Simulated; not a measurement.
Reactions of C₃H₆BCl (`BC(C)=CCl`).

Isolated molecules relaxed with PBE0-D4/def2-TZVP; ΔE leaves out vibrations. CCSD(T)/CBS is the MP2 limit (def2-TZVPP, def2-QZVPP) plus CCSD(T) − MP2 in def2-TZVPP, frozen cores. This one scheme is used for every species, atoms too. Double bonds are as drawn, so ΔE can hold a change between cis and trans. DFT in def2-TZVPP. No spin–orbit coupling; open shells (•) take unrestricted orbitals. Spin–orbit coupling would lower the free atoms: a little for B, C, Cl. One conformer a species, not always the lowest.

```csv
reaction,MP2/CBS(def2) (kcal/mol),HF/CBS(def2) (kcal/mol),B2PLYP (kcal/mol),CCSD(T)/CBS(def2) (kcal/mol)
`B/C(C)=C/Cl` + HCl → `C/C(Cl)=C\Cl` + BH₃,22.7,21.2,22.9,22.8
`B/C(C)=C/Cl` → `C[C@@H]1B[C@H]1Cl`,19.7,21.9,21.7,20.5
`B/C(C)=C/Cl` → B• + 3 C• + Cl• + 6 H•,1034.3,770.1,1010.9,1015.3
`B/C(C)=C/Cl` → `CB/C=C/Cl`,-8.0,-9.4,-8.9,-8.6
`B/C(C)=C/Cl` + SiH₄ → `B/C([SiH3])=C\Cl` + CH₄,-7.4,-6.0,-6.5,-6.9
`B/C(C)=C/Cl` + H–F → `B/C(C)=C/F` + HCl,7.2,-2.6,1.7,4.2
`B/C(C)=C/Cl` + H₂ → `BC(=C)C` + HCl,-12.6,-22.0,-14.8,-14.9
`B/C(C)=C/Cl` + H₂O → `C/C(O)=C/Cl` + BH₃,22.4,14.7,19.0,20.7
```

Largest T1 diagnostic: 0.014, for B•.

Wall times of runs on species here (2 to 11 atoms): CCSD(T)/def2-QZVPP single point (7 runs), 0.15 to 12 s each on 2 threads; CCSD(T)/def2-TZVPP single point (15 runs), 0.1 s to 2.9 min each on 2 to 4 threads. They ran on various Arm Neoverse and Intel Xeon processors (where recorded). Some hosts were shared with other jobs. The program was a development build.
